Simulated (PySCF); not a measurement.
Harmonic spectrum computed at PBE0 in the def2-TZVP basis family (core potentials from Rb on, PySCF, no spin–orbit coupling):

| ω (cm⁻¹) | IR (km/mol, summed over degenerate members) | degeneracy |
| --- | --- | --- |
| 551 | 620 | 3 |
| 673 | 0.0 | 2 |
| 1711 | 1603 | 3 |
| 1777 | 0.0 | 1 |

Which molecule gave it? In each, all ligands are bound to the one heavy central atom.
A. ThH₄ (singlet)
B. TaH₄ (doublet)
C. WH₄ (triplet)
D. HfH₄ (singlet)

D. It has Td symmetry with Hf–H 1.847 Å (×4).

Time and hardware: 4 timed runs behind this (inputs of 5 atoms) needed 7.4 to 28 s of wall time each, on 2 to 4 threads of various Arm Neoverse processors (where recorded). Some hosts were shared with other jobs.
